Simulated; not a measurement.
Someone proposes this structure and relaxes it. [disilazane]+ (intended: bonds 1 H–N, 6 H–Si, 2 N–Si), positions of Si1 and N2 exchanged.

```xyz
10

Si     0.0713    -0.1020    -0.5914
N      1.5056    -0.2734     0.3625
Si    -1.5227     0.3758    -0.1147
H      2.5999    -0.4186    -0.5979
H      1.6281     0.9379     1.1690
H      1.4494    -1.4502     1.2392
H      0.1006    -0.6061    -1.4630
H     -2.2031    -0.6672     0.6635
H     -2.2477     0.6206    -1.3619
H     -1.3814     1.5831     0.6947
```
Charge +1, spin multiplicity 2.

### Question
Where does a relaxation with PBE0/def2-TZVP, unrestricted take it?

### Answer
After 14 energy evaluations the energy has fallen by 342.7 kcal/mol and it rearranges. Against the start: Newly counted as bonds: N2–H4 (1.46 → 1.02 Å), N2–H5 (1.46 → 1.02 Å), N2–H6 (1.47 → 1.02 Å). The end point (C1): minimum.

Final geometry:
Bond lengths (Å): Si1–N2 1.927, Si1–Si3 2.356, Si1–H7 1.485, N2–H4 1.022, N2–H5 1.021, N2–H6 1.022, Si3–H8 1.484, Si3–H9 1.479, Si3–H10 1.481; angles (°): N2–Si1–Si3 108.9, N2–Si1–H7 98.2, Si3–Si1–H7 120.6, Si1–N2–H4 110.8, Si1–N2–H5 112.4, Si1–N2–H6 112.4, H4–N2–H5 106.9, H4–N2–H6 106.8, H5–N2–H6 107.2, Si1–Si3–H8 107.7, Si1–Si3–H9 103.9, Si1–Si3–H10 106.0, H8–Si3–H9 113.2, H8–Si3–H10 112.0, H9–Si3–H10 113.3.

The intended structure (bonds 1 H–N, 6 H–Si, 2 N–Si) lies 15.8 kcal/mol higher at this level. At the end point <S²> = 0.75. Bonds are judged by distance (1.2 times the sum of covalent radii, 1.32 for bridging hydrogen, 1.5 where pieces are held stiffly; atoms across a flat four-ring of two O, N, S or halogen bridges, and doubly bridged s-block atoms, are not joined).
